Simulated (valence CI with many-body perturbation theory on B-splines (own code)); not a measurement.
Lv LXXV: magnetic and hyperfine properties of the levels

Calculated by valence CI with perturbative core correlation (CI+MBPT): six valence electrons over a frozen Dirac-Fock core [Kr], radial functions for each j: 7 s, 7 p, 8 d, 6 f, 4 g, 1 h, with the one-electron correlation potential Σ1, the two-electron term Σ2, the three-electron term Σ3, Breit, model QED; selected CI, second order for the rest, scaled by the run's own slope (own B-spline code, finite nucleus).

The last digits are not significant, and no measured levels were compared; by estimate large intervals hold to a few tenths of a per cent, small ones and those within an open d or f shell to about a per cent. Among the levels kept, up to 480 cm⁻¹ of a level comes from second order outside the variational space, and about a tenth of that is noise between levels of different J, which matters for small intervals. The list stops below the first excitations out of the core. Only levels of the ground parity were solved; by the run's estimate the other parity begins above the list, which can be wrong where configurations are misplaced. The start configuration was taken from a lighter ion of the sequence.

A/g_I is the dipole constant over the nuclear g factor μ/I (μ in nuclear magnetons, uniformly magnetised nucleus), B/Q the quadrupole constant per barn. Both hold the static response of the core; the bare values leave it out. Large factors of s and p1/2 electrons are usually good to 5 to 10 %; those of open d and f shells near neutrality can be off by tens of per cent, and small factors of p3/2, d and f electrons come from cancelling terms and can be off by a factor of two or in sign, in half-filled shells by more. B is blank for J = 1/2, where it vanishes, and for nearly pure S terms. Energies count from the lowest level. Levels with J = 0 are left out.

Levels are named by their leading jj configuration (3d3/2^4 stands for four electrons in 3d with j = 3/2), which in mixed levels can hold well under half, so a name can repeat and another be missing. Letters in brackets count levels of one name in rising energy.

| Level | E (cm⁻¹) | g | A/g_I (MHz) | A/g_I bare | B/Q (MHz/b) | B/Q bare |
| --- | --- | --- | --- | --- | --- | --- |
| (4d3/2^4 4d5/2^2) J=4 | 0 | 1.199 | 54700 | 59700 | 111000 | 106000 |
| (4d3/2^4 4d5/2^2) J=2 | 47782 | 1.208 | 54000 | 59300 | -76100 | -72100 |
| (4d3/2^3 4d5/2^3) J=3 [a] | 1451300 | 1.290 | 29500 | 35400 | -16500 | -16900 |
| (4d3/2^3 4d5/2^3) J=4 [a] | 1452000 | 1.184 | 56400 | 61000 | 124000 | 120000 |
| (4d3/2^3 4d5/2^3) J=1 [a] | 1481100 | 1.181 | 63600 | 68900 | -34500 | -31800 |
| (4d3/2^3 4d5/2^3) J=5 | 1500500 | 1.125 | 73200 | 77300 | 75100 | 72800 |
| (4d3/2^3 4d5/2^3) J=6 | 1503200 | 1.089 | 84500 | 88300 | -150000 | -145000 |
| (4d3/2^3 4d5/2^3) J=2 [a] | 1542900 | 1.013 | 104000 | 106000 | -76700 | -72200 |
| (4d3/2^3 4d5/2^3) J=3 [b] | 1553300 | 1.068 | 89700 | 93300 | -13600 | -15000 |
| (4d3/2^3 4d5/2^3) J=1 [b] | 1637000 | 1.303 | 18200 | 23400 | 82600 | 78500 |
| (4d3/2^3 4d5/2^3) J=4 [b] | 1639100 | 1.048 | 95700 | 99200 | -135000 | -131000 |
| (4d3/2^3 4d5/2^3) J=3 [c] | 1643700 | 1.051 | 95000 | 98400 | -138000 | -131000 |
| (4d3/2^3 4d5/2^3) J=2 [b] | 1648600 | 1.114 | 76700 | 80600 | 181000 | 173000 |

The run behind this needed 13 min of wall time on one thread of Intel Xeon at 2.3 GHz. The host was shared, so the time is rough.
